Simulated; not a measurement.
## Molecular dynamics of BF3 + H2S

The input (input.yaml):

```yaml
crystal:
  periodic: [false, false, false]
  atoms:
    - { symbol: S, position_ang: [0.49101, 0.45665, -1.460415] }
    - { symbol: H, position_ang: [0.552624, -0.87225, -1.751099] }
    - { symbol: H, position_ang: [-0.828862, 0.509728, -1.791344] }
    - { symbol: F, position_ang: [1.105439, -0.658797, 1.395853] }
    - { symbol: B, position_ang: [-0.035553, -0.006564, 1.173943] }
    - { symbol: F, position_ang: [-0.139414, 1.276911, 1.513172] }
    - { symbol: F, position_ang: [-1.145243, -0.705578, 0.91979] }
basis:
  gaussian: { orbitals: def2-SVP }
hamiltonian:
  xc: pbe
  dispersion: d4
md:
  timestep: 4.0
  n_steps: 40
  ensemble: nvt_nose_hoover
  temperature: 300.0
  initial_velocities: maxwell_boltzmann
  seed: 17026
  nose_hoover: { tau: 100.0, chain_length: 3 }
```

Launched with:

```bash
$ dft run input.yaml --threads 1 --pin off --max-ram 2048MiB --backend cpu --events-out ev --progress --plain --runs-dir out
```

It starts from a relaxed structure.

Output, in part (step lines, the closing report, with atoms numbered from 0):

```
md step     0: t =     0.00 fs  T =   300.0 K  F+E_penalty+E_count = -19676.16883487 eV  E_kin = 0.193890 eV  conserved = -19675.97494487 eV  (24 SCF iters)
[... lines left out ...]
Total energy: -19675.92069435 eV, -723.0767486995 hartree
Atom 0 at     0.531148     0.429103    -1.571986 Å, force    -1.519374    -0.540337     0.244092 eV/Å
Atom 1 at    -0.767546    -0.107349    -1.482763 Å, force     1.075112    -0.324704    -0.198566 eV/Å
Atom 2 at    -0.217536     1.548055    -1.498007 Å, force     0.347233     0.808522     0.020637 eV/Å
Atom 3 at     1.112316    -0.583727     1.512543 Å, force     0.561744    -1.057361    -0.181704 eV/Å
Atom 4 at    -0.039253    -0.046661     1.195782 Å, force    -0.959338     0.320039     0.425906 eV/Å
Atom 5 at    -0.157408     1.232510     1.536800 Å, force    -0.503961     0.427211    -0.291682 eV/Å
Atom 6 at    -1.162145    -0.762620     0.925521 Å, force     0.998584     0.366630    -0.018684 eV/Å
Dipole moment:    -0.167224     0.115242    -0.333789 e Å
```

The steps, from the saved trajectory:

| time (fs) | T (K) | potential energy less start (eV) | conserved less start (meV/atom) |
| --- | --- | --- | --- |
| 0 | 300 | 0.000 | 0.00 |
| 4 | 197 | 0.082 | 2.09 |
| 8 | 116 | 0.142 | 3.34 |
| 12 | 199 | 0.075 | 1.41 |
| 16 | 186 | 0.088 | 1.91 |
| 20 | 83 | 0.170 | 4.10 |
| 24 | 132 | 0.133 | 3.17 |
| 28 | 243 | 0.045 | 0.81 |
| 32 | 184 | 0.094 | 1.99 |
| 36 | 121 | 0.143 | 3.12 |
| 40 | 210 | 0.074 | 1.19 |
| 44 | 215 | 0.072 | 1.12 |
| 48 | 82 | 0.181 | 4.25 |
| 52 | 102 | 0.169 | 4.10 |
| 56 | 220 | 0.075 | 1.23 |
| 60 | 141 | 0.140 | 2.96 |
| 64 | 80 | 0.186 | 3.65 |
| 68 | 195 | 0.096 | 1.00 |
| 72 | 227 | 0.078 | 0.83 |
| 76 | 105 | 0.184 | 4.20 |
| 80 | 105 | 0.193 | 5.19 |
| 84 | 220 | 0.104 | 2.56 |
| 88 | 149 | 0.165 | 4.26 |
| 92 | 62 | 0.228 | 4.83 |
| 96 | 184 | 0.132 | 1.91 |
| 100 | 287 | 0.063 | 0.61 |
| 104 | 174 | 0.175 | 5.29 |
| 108 | 170 | 0.202 | 8.08 |
| 112 | 327 | 0.077 | 3.78 |
| 116 | 241 | 0.155 | 5.85 |
| 120 | 105 | 0.249 | 6.10 |
| 124 | 185 | 0.192 | 4.75 |
| 128 | 290 | 0.141 | 6.25 |
| 132 | 194 | 0.238 | 10.36 |
| 136 | 197 | 0.284 | 16.60 |
| 140 | 431 | 0.066 | 5.87 |
| 144 | 413 | 0.102 | 8.15 |
| 148 | 207 | 0.321 | 19.58 |
| 152 | 253 | 0.330 | 24.51 |
| 156 | 390 | 0.347 | 38.78 |
| 160 | 301 | 0.248 | 15.66 |

All steps were run. The conserved energy wandered by up to 38.8 meV per atom (net 15.7 meV per atom), which is poor conservation. The mean temperature of the second half is 22 % below the set value. A step of 4 fs is long for free X–H stretches (periods near 10 fs) and can bias their spread and the temperature. A run of 0.16 ps of so small a system gives no equilibrium averages.

The same pairs are bonded in the first frame and the last. Pairs count as bonded within 1.25 times the sum of covalent radii (0.12 Å more for H–H).

Last frame:

```xyz
7
Properties=species:S:1:pos:R:3
S 0.531 0.429 -1.572
H -0.767 -0.107 -1.483
H -0.217 1.548 -1.498
F 1.112 -0.584 1.512
B -0.039 -0.047 1.196
F -0.157 1.232 1.537
F -1.162 -0.763 0.925
```

The run took 59 s on 1 thread of AMD EPYC 7B13 (Zen 3), with other jobs on the host, peak memory 0.14 GiB.
